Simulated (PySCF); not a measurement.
**Atomic charges against the basis set**

Compound: C6H4ClF.
Numbering: `[F:1][c:2]1[cH:3][cH:4][cH:5][cH:6][c:7]1[Cl:8]` (hydrogens: H9 on C3; H10 on C4; H11 on C5; H12 on C6)

PBE0 throughout (PySCF), one geometry, spherical d and f functions. Isolated species at its PBE0-D3(BJ)/def2-SVP geometry, gas phase. The first 7 of 12 kinds of atom are listed.

Mulliken charges (e):

```json
{"basis": "STO-3G", "functions": "48", "F1": "-0.052", "C2": "+0.115", "C3": "-0.105", "C4": "-0.078", "C5": "-0.088", "C6": "-0.075", "C7": "-0.011"}
{"basis": "pcSseg-0", "functions": "84", "F1": "-0.347", "C2": "+0.352", "C3": "-0.221", "C4": "-0.231", "C5": "-0.239", "C6": "-0.158", "C7": "-0.335"}
{"basis": "6-31G", "functions": "84", "F1": "-0.302", "C2": "+0.371", "C3": "-0.183", "C4": "-0.165", "C5": "-0.164", "C6": "-0.113", "C7": "-0.405"}
{"basis": "6-31G*", "functions": "124", "F1": "-0.300", "C2": "+0.456", "C3": "-0.250", "C4": "-0.163", "C5": "-0.172", "C6": "-0.150", "C7": "-0.225"}
{"basis": "cc-pVDZ", "functions": "136", "F1": "-0.142", "C2": "+0.257", "C3": "-0.023", "C4": "+0.010", "C5": "0.000", "C6": "+0.091", "C7": "-0.233"}
{"basis": "def2-SVP", "functions": "136", "F1": "-0.183", "C2": "+0.300", "C3": "-0.101", "C4": "+0.003", "C5": "-0.028", "C6": "+0.014", "C7": "-0.073"}
{"basis": "pcSseg-1", "functions": "163", "F1": "-0.253", "C2": "+0.478", "C3": "-0.162", "C4": "-0.063", "C5": "-0.088", "C6": "+0.041", "C7": "-0.354"}
{"basis": "aug-cc-pVDZ", "functions": "224", "F1": "-0.569", "C2": "+0.463", "C3": "+0.790", "C4": "+0.467", "C5": "+0.668", "C6": "+0.598", "C7": "+0.063"}
{"basis": "6-311+G(2d,p)", "functions": "248", "F1": "-0.279", "C2": "-0.787", "C3": "+0.136", "C4": "-0.208", "C5": "-0.095", "C6": "-1.024", "C7": "+1.741"}
{"basis": "def2-TZVP", "functions": "278", "F1": "-0.170", "C2": "+0.235", "C3": "-0.191", "C4": "-0.110", "C5": "-0.120", "C6": "-0.166", "C7": "+0.076"}
{"basis": "cc-pVTZ", "functions": "300", "F1": "-0.136", "C2": "+0.274", "C3": "-0.181", "C4": "-0.117", "C5": "-0.113", "C6": "-0.112", "C7": "-0.042"}
{"basis": "IGLO-III", "functions": "329", "F1": "-0.227", "C2": "+0.182", "C3": "-0.147", "C4": "-0.102", "C5": "-0.116", "C6": "-0.168", "C7": "+0.115"}
```

IAO charges (e):

```json
{"basis": "STO-3G", "functions": "48", "F1": "-0.066", "C2": "+0.146", "C3": "-0.173", "C4": "-0.128", "C5": "-0.144", "C6": "-0.134", "C7": "-0.091"}
{"basis": "pcSseg-0", "functions": "84", "F1": "-0.221", "C2": "+0.256", "C3": "-0.186", "C4": "-0.141", "C5": "-0.155", "C6": "-0.145", "C7": "-0.071"}
{"basis": "6-31G", "functions": "84", "F1": "-0.235", "C2": "+0.261", "C3": "-0.184", "C4": "-0.143", "C5": "-0.154", "C6": "-0.148", "C7": "-0.056"}
{"basis": "6-31G*", "functions": "124", "F1": "-0.243", "C2": "+0.290", "C3": "-0.185", "C4": "-0.138", "C5": "-0.152", "C6": "-0.145", "C7": "-0.058"}
{"basis": "cc-pVDZ", "functions": "136", "F1": "-0.243", "C2": "+0.288", "C3": "-0.187", "C4": "-0.141", "C5": "-0.155", "C6": "-0.150", "C7": "-0.053"}
{"basis": "def2-SVP", "functions": "136", "F1": "-0.243", "C2": "+0.285", "C3": "-0.184", "C4": "-0.139", "C5": "-0.151", "C6": "-0.148", "C7": "-0.054"}
{"basis": "pcSseg-1", "functions": "163", "F1": "-0.249", "C2": "+0.288", "C3": "-0.186", "C4": "-0.143", "C5": "-0.155", "C6": "-0.150", "C7": "-0.058"}
{"basis": "aug-cc-pVDZ", "functions": "224", "F1": "-0.255", "C2": "+0.291", "C3": "-0.188", "C4": "-0.145", "C5": "-0.157", "C6": "-0.153", "C7": "-0.049"}
{"basis": "6-311+G(2d,p)", "functions": "248", "F1": "-0.256", "C2": "+0.291", "C3": "-0.187", "C4": "-0.145", "C5": "-0.157", "C6": "-0.152", "C7": "-0.054"}
{"basis": "def2-TZVP", "functions": "278", "F1": "-0.256", "C2": "+0.296", "C3": "-0.189", "C4": "-0.145", "C5": "-0.157", "C6": "-0.152", "C7": "-0.056"}
{"basis": "cc-pVTZ", "functions": "300", "F1": "-0.254", "C2": "+0.295", "C3": "-0.189", "C4": "-0.145", "C5": "-0.158", "C6": "-0.152", "C7": "-0.053"}
{"basis": "IGLO-III", "functions": "329", "F1": "-0.257", "C2": "+0.293", "C3": "-0.189", "C4": "-0.147", "C5": "-0.158", "C6": "-0.153", "C7": "-0.054"}
```

Hirshfeld charges (e):

```
        basis  functions      F1      C2      C3      C4      C5      C6      C7
       STO-3G         48  -0.009  +0.074  -0.048  -0.019  -0.031  -0.023  +0.046
     pcSseg-0         84  -0.069  +0.076  -0.060  -0.037  -0.044  -0.051  -0.010
        6-31G         84  -0.075  +0.079  -0.059  -0.039  -0.045  -0.047  -0.004
       6-31G*        124  -0.065  +0.082  -0.059  -0.041  -0.048  -0.046  +0.003
      cc-pVDZ        136  -0.056  +0.074  -0.062  -0.041  -0.048  -0.050  -0.005
     def2-SVP        136  -0.067  +0.077  -0.063  -0.042  -0.049  -0.054  -0.004
     pcSseg-1        163  -0.069  +0.079  -0.062  -0.043  -0.049  -0.053  -0.006
  aug-cc-pVDZ        224  -0.074  +0.075  -0.064  -0.046  -0.053  -0.057  -0.011
6-311+G(2d,p)        248  -0.075  +0.074  -0.063  -0.045  -0.052  -0.055  -0.015
    def2-TZVP        278  -0.073  +0.077  -0.063  -0.045  -0.052  -0.054  -0.008
      cc-pVTZ        300  -0.068  +0.078  -0.063  -0.044  -0.051  -0.053  -0.007
     IGLO-III        329  -0.077  +0.073  -0.064  -0.046  -0.052  -0.059  -0.012
```

ESP-fitted charges (e):

| basis | functions | F1 | C2 | C3 | C4 | C5 | C6 | C7 |
| --- | --- | --- | --- | --- | --- | --- | --- | --- |
| STO-3G | 48 | -0.084 | +0.302 | -0.270 | -0.021 | -0.169 | -0.062 | +0.030 |
| pcSseg-0 | 84 | -0.253 | +0.587 | -0.458 | -0.026 | -0.297 | -0.034 | -0.169 |
| 6-31G | 84 | -0.256 | +0.595 | -0.437 | -0.007 | -0.301 | +0.028 | -0.219 |
| 6-31G* | 124 | -0.188 | +0.513 | -0.401 | -0.006 | -0.303 | +0.073 | -0.268 |
| cc-pVDZ | 136 | -0.191 | +0.510 | -0.396 | -0.005 | -0.294 | +0.070 | -0.275 |
| def2-SVP | 136 | -0.209 | +0.518 | -0.393 | -0.015 | -0.280 | +0.047 | -0.247 |
| pcSseg-1 | 163 | -0.217 | +0.560 | -0.431 | -0.004 | -0.318 | +0.068 | -0.285 |
| aug-cc-pVDZ | 224 | -0.231 | +0.583 | -0.429 | -0.005 | -0.319 | +0.080 | -0.284 |
| 6-311+G(2d,p) | 248 | -0.232 | +0.573 | -0.426 | -0.018 | -0.321 | +0.072 | -0.273 |
| def2-TZVP | 278 | -0.221 | +0.544 | -0.409 | -0.021 | -0.302 | +0.055 | -0.245 |
| cc-pVTZ | 300 | -0.208 | +0.521 | -0.398 | -0.018 | -0.296 | +0.053 | -0.236 |
| IGLO-III | 329 | -0.231 | +0.572 | -0.415 | -0.009 | -0.310 | +0.092 | -0.301 |

**Question.** Which scheme is steadiest as the basis changes?

**Answer.** Largest range over the bases for any column: Hirshfeld 0.07 e, IAO 0.19 e, ESP-fitted 0.33 e, Mulliken 2.15 e. Hirshfeld charges move least and Mulliken charges most, counted in e. Without the minimal STO-3G basis the ranges are Hirshfeld 0.02, IAO 0.04, ESP-fitted 0.13, Mulliken 2.15 e.

**Question.** How much do the charges still move between the two largest bases, cc-pVTZ and IGLO-III?

**Answer.** At most, over all atoms: Mulliken 0.157 e, IAO 0.007 e, Hirshfeld 0.025 e, ESP-fitted 0.066 e.

**Question.** What do the same runs give for the total energy, the frontier levels and the dipole moment?

**Answer.** 
```tsv
basis	energy (Eh)	HOMO (eV)	LUMO (eV)	μ (D)
STO-3G	-781.3437	-5.02	2.13	2.18
pcSseg-0	-789.2941	-7.44	-0.84	2.91
6-31G	-790.4470	-7.17	-0.48	2.98
6-31G*	-790.5385	-7.00	-0.44	2.48
cc-pVDZ	-790.5915	-7.10	-0.62	2.33
def2-SVP	-790.1775	-7.15	-0.68	2.30
pcSseg-1	-790.5059	-7.30	-0.85	2.50
aug-cc-pVDZ	-790.6108	-7.25	-0.88	2.47
6-311+G(2d,p)	-790.6699	-7.25	-0.89	2.48
def2-TZVP	-790.7018	-7.21	-0.82	2.39
cc-pVTZ	-790.6967	-7.19	-0.77	2.38
IGLO-III	-790.7018	-7.20	-0.83	2.30
```

The dipole is fixed by the density alone, so its range of 0.80 D shows that the density itself changes with the basis, not only its division among atoms.

Time and hardware: 12 timed runs behind this (inputs of 12 atoms) needed 4.9 to 53 s of wall time each (median 15 s), on one thread (processor not recorded). Among them: PBE0/STO-3G NMR shielding, 4.9 s; PBE0/6-31G NMR shielding, 11 s; PBE0/def2-SVP NMR shielding, 13 s; PBE0/aug-cc-pVDZ NMR shielding, 31 s; PBE0/def2-TZVP NMR shielding, 42 s; PBE0/IGLO-III NMR shielding, 53 s. The times give a sense of scale, and aren't a controlled comparison.
